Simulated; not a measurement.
GaMe2F (C₂H₆FGa): single points at one geometry.

```yaml
crystal:
  periodic: [false, false, false]
  atoms:
    - {symbol: Ga, position_ang: [-0.271553, -0.460380, -0.002741]}
    - {symbol: C, position_ang: [1.680036, -0.712428, -0.000699]}
    - {symbol: H, position_ang: [2.109845, -0.350808, 0.947741]}
    - {symbol: H, position_ang: [2.153266, -0.145000, -0.817816]}
    - {symbol: H, position_ang: [1.921775, -1.778976, -0.114530]}
    - {symbol: C, position_ang: [-1.435917, 1.125943, 0.004728]}
    - {symbol: H, position_ang: [-1.344584, 1.667248, -0.951254]}
    - {symbol: H, position_ang: [-1.154081, 1.822911, 0.809814]}
    - {symbol: H, position_ang: [-2.484198, 0.822546, 0.139020]}
    - {symbol: F, position_ang: [-1.174591, -1.991046, -0.014271]}
basis:
  gaussian: {orbitals: def2-TZVP, initial_orbitals: start.molden}
hamiltonian: {xc: pbe}
correlation: {method: rpa}
scf: {omitted_lower_state_checks: [starts]}
```

The file start.molden holds the orbitals of an earlier run on this structure, at another level or in another basis.

```sh
$ dft run in.yaml --threads 4 --pin off --events-out ev --progress --plain --max-ram 3916MiB
```

It prints (some lines left out):

```
Functional definition: PBE
1221 factors; integrals over basis functions are off by at most 1.2e-3 eV
mean field evaluation 1: about -57256.6432 eV, gradient 1.1e1 eV
mean field evaluation 2: about -57256.7753 eV, gradient 1.4e-1 eV
mean field evaluation 4: about -57256.7722 eV, gradient 1.3e-4 eV
mean field -57256.77224683 eV, -2104.1475700370 hartree, gradient 3.5e-6 eV, S^2 0.000000; 0 other end points of the search recorded, 0 dependent functions left out
12 core orbitals not correlated: weight in the atoms' cores, before any rotation towards them, 1.000 or more for the frozen orbitals, at most 0.000 for the correlated occupied ones
reference -57197.89765744 eV, -2101.9839687832 hartree; 17, 17 occupied and 148, 148 virtual orbitals, 1221 factors
Total energy: -57233.42417806 eV, -2103.2895443354 hartree
Checks for a lower state left out: starts
```

Run time 3.2 s (4 threads of Arm Neoverse V1 on a shared host).

Geometry: B3LYP-D4/def2-SVP.

Correlated methods freeze 12 core orbitals; core or outer-core shells of Ga are correlated, in sets that lack core-valence functions.
